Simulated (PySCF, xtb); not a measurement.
Al(H)(OH)2(NH3) (AlH6NO2), SMILES N.[OH][AlH][OH] (of its parts, which are bonded in the computed structure), neutral, multiplicity 1. Other conformers were not sampled.

Harmonic wavenumbers (cm⁻¹) from xtb 6.7.1 with GFN2-xTB at its own minimum, in rising order: 92, 129, 157, 198, 312, 330, 362, 378, 400, 406, 423, 589, 669, 749, 922, 1168, 1496, 1500, 1915, 3405, 3444, 3455, 3809, 3810.

Q: What does B3LYP-D3(BJ)/def2-SVP in PySCF give at its own minimum? (An estimate is asked for; the answer gives what the named calculation found.)

A: 65, 155, 177, 200, 216, 280, 457, 514, 562, 622, 642, 676, 733, 758, 873, 1174, 1605, 1622, 1882, 3450, 3570, 3592, 3931, 3932. Paired by order, the mean absolute difference is 87 cm⁻¹ and the zero-point energies are 43.1 and 45.3 kcal/mol.
